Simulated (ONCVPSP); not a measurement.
**BLYP ONCV dataset for dysprosium, fully relativistic all-electron reference.**

- Element: dysprosium
- Generator: ONCVPSP 4.0.1
- Type: optimised norm-conserving Vanderbilt (ONCV)
- Functional: BLYP
- Relativity: fully relativistic
- Frozen core: [Xe] 4f9
- Valence charge: 3
- Reference configuration: 5d1 6s1.5 (charge +0.5)
- Partial waves: 6s: rc 2.45 bohr, ncon 4, nbas 9, qcut 2.8 1/bohr, 2 projectors, debl 0.5 Ha; p scattering state at 0.2 Ha: rc 2.55 bohr, ncon 4, nbas 7, qcut 3.8 1/bohr, 2 projectors, debl 3.9 Ha; 5d: rc 2.35 bohr, ncon 4, nbas 7, qcut 3.9 1/bohr, 2 projectors, debl 3.3 Ha
- Local potential: polynomial inside 1.65 bohr (lpopt 1, dvloc0 0 Ha)
- Core correction: none

Open shells are filled in proportion to 2j + 1.

Q: Is a potential produced?

A: No. ONCVPSP 4.0.1 stopped with "optimize: ERROR ps0norm > uunorm, code will stop": the continuity conditions at rc already need more norm inside rc than the all-electron wave has, so norm conservation cannot be met. It happened in the s channel.

Cost: the ONCVPSP run behind this lasted 0.65 s of wall time on one thread (processor not recorded).
